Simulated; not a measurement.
**Worked example: C2H8Si2 → C2H7Si2 + H**

Species: C2H8Si2 `C=C[SiH2][SiH3]`, singlet; C2H7Si2 `C=C[SiH][SiH3]`, doublet; H atom, doublet. 

Shapes, held fixed at every level: PBE0-D4/def2-TZVP. Flexible molecules stand in one conformer, not always the lowest. Programs: an electronic-structure code. The zero-point and thermal change to 298 K, harmonic and unscaled (PBE0-D4/def2-TZVP), is -18.4 kJ/mol.

At B2PLYP/def2-TZVPP; 1 Eh = 2625.50 kJ/mol:

```
species  energy (Eh)
C2H8Si2  -659.700167
C2H7Si2  -659.057585
      H    -0.498613
```

Task: Work out ΔH(298 K) of the reaction at this level.

Result: 
1. Products less reactants: (-659.057585) + (-0.498613) − [(-659.700167)] = 0.143969 Eh = +378.0 kJ/mol.
2. With the thermal change: +378.0 + (-18.4) = +359.6 kJ/mol.

Other levels give +281.3 (HF/def2-TZVPP) to +367.4 kJ/mol (wB97X-V/def2-TZVPP). No measured value is set beside it here. Spin contamination: C2H7Si2 (⟨S²⟩ up to 0.91). Open shells run unrestricted unless RO is named.

Run times: 23 timed runs behind this (inputs of 11 to 12 atoms) took 2 s to 7 min of wall time each (median 4.5 s), on 4 threads of Intel Xeon 6975P-C or Intel Xeon Platinum 8488C (where recorded). Some hosts were shared, and the program was a development build.
